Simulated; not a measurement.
The numbers below are computed, except where a source is named.
Xe, configuration [Xe] (the NIST ground configuration). Level of theory: scalar-relativistic Kohn-Sham, PBEsol, spin-unpolarised, spherical densities, point nucleus (a radial shooting solver on a logarithmic mesh with Libxc functionals).

Local quantities along the radius. ELF = 1/(1 + alpha^2) is the electron localisation function; alpha = (tau - tau_W)/tau_unif compares the Pauli kinetic energy density with that of the uniform gas. tau is taken from the large components.

r (bohr),ELF,alpha
0.00124,0.999,0.02360
0.001654,0.999,0.02419
0.002189,0.999,0.02554
0.002919,0.999,0.02804
0.003894,0.999,0.03225
0.005193,0.998,0.03932
0.006871,0.997,0.05115
0.009165,0.995,0.07340
0.01222,0.986,0.1182
0.0163,0.955,0.2180
0.02174,0.827,0.4567
0.02877,0.526,0.9495
0.03837,0.322,1.450
0.05118,0.436,1.137
0.06826,0.690,0.6695
0.09032,0.739,0.5941
0.1205,0.492,1.016
0.1607,0.334,1.413
0.2143,0.626,0.7733
0.2858,0.759,0.5630
0.3782,0.417,1.181
0.5044,0.249,1.738
0.6727,0.734,0.6023
0.8973,0.686,0.6767
1.187,0.320,1.457
1.583,0.400,1.226
2.112,0.781,0.5293
2.817,0.764,0.5560
3.757,0.461,1.082
4.971,0.100,2.996
6.63,0.006,13.05

On this mesh the ELF has minima near r = 0.038, 0.16, 0.44, 1.4 bohr, which separate the shells, and maxima near 0.0011 (1.00), 0.079 (0.75), 0.29 (0.76), 0.78 (0.77), 2.4 (0.81).

Run time: the run behind this took 0.15 s (wall time) on one thread (processor not recorded).
